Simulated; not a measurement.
Cost and result for the atomization energy of `FC1NB[SiH2]1` (10 atoms, 10 bonds).

```xyz
10

F    -0.753    1.765   -0.904
C    -0.509    0.867    0.123
N    -1.026   -0.442   -0.204
B     0.009   -1.384   -0.217
Si    1.281    0.116    0.208
H    -0.973    1.290    1.019
H    -2.022   -0.574   -0.343
H    -0.130   -2.554   -0.389
H     2.179    0.688   -0.829
H     1.944    0.228    1.537
```

The species carries charge 0 and has multiplicity 1. The geometry is a stationary point of PBE0-D4/def2-TZVP. Program: an electronic-structure code. All runs use 4 threads of an AMD EPYC 9R45 on a shared host. Times are those of one run each, without the atoms' runs, and a repeat can differ threefold. Electronic energies, without spin–orbit coupling; frozen cores. CCSD(T)/CBS adds CCSD(T) − MP2 in def2-TZVPP to the MP2 limit, and its time is that of the two runs behind it. T1 = 0.014. B3LYP takes the VWN-RPA correlation (the form of Gaussian; ORCA's B3LYP/G).

CCSD(T)/CBS is a level of theory with its own doubt, some kJ/mol a heavy atom from the limit and from the frozen cores, so smaller differences don't rank the functionals.

```
                             level  functions  wall time
   PBE-D4/def2-TZVPP (with forces)        236      0.8 s
                PBE0-D4/def2-TZVPP        236     0.85 s
r2SCAN-D4/def2-TZVPP (with forces)        236      1.4 s
 B3LYP-D4/def2-TZVPP (with forces)        236      1.4 s
                 B2PLYP/def2-TZVPP        236      1.6 s
                ωB97X-V/def2-TZVPP        236      2.1 s
  ωB97M-V/def2-TZVPP (with forces)        236        3 s
                    MP2/def2-QZVPP        448        6 s
                CCSD(T)/def2-TZVPP        236       26 s
                 CCSD(T)/CBS(def2)          –       32 s
```

Question: What atomization energy does each give, and how far from CCSD(T)/CBS? (Best estimate.)

Answer: the program gave:
| level | atomization (kJ/mol) | difference from CCSD(T)/CBS | per bond |
| --- | --- | --- | --- |
| PBE-D4/def2-TZVPP (with forces) | 3721.3 | 110.3 | 11.0 |
| PBE0-D4/def2-TZVPP | 3642.8 | 31.8 | 3.2 |
| r2SCAN-D4/def2-TZVPP (with forces) | 3634.8 | 23.8 | 2.4 |
| B3LYP-D4/def2-TZVPP (with forces) | 3631.0 | 20.0 | 2.0 |
| B2PLYP/def2-TZVPP | 3585.2 | -25.8 | -2.6 |
| ωB97X-V/def2-TZVPP | 3651.6 | 40.6 | 4.1 |
| ωB97M-V/def2-TZVPP (with forces) | 3644.4 | 33.4 | 3.3 |
| MP2/def2-QZVPP | 3637.8 | 26.8 | 2.7 |
| CCSD(T)/def2-TZVPP | 3507.7 | -103.3 | -10.3 |
| CCSD(T)/CBS(def2) | 3611.0 | 0.0 | 0.0 |

The D4 term adds +32.2 kJ/mol with B3LYP and +16.6 kJ/mol with PBE0; it sums over pairs of atoms, weighted by their polarisabilities, and B3LYP, whose exchange is more repulsive, gets the larger term. From PBE to PBE0 (25 % exact exchange), in def2-TZVPP and without D4, the atomization energy moves by −75.2 kJ/mol: exact exchange takes away binding that semilocal exchange gives to molecules. In def2-TZVPP, CCSD(T) changes the Hartree–Fock value by +924.0 kJ/mol (the triples alone add +60.6 kJ/mol) and MP2 changes it by +992.8 kJ/mol; breaking electron pairs costs correlation energy, which Hartree–Fock lacks.
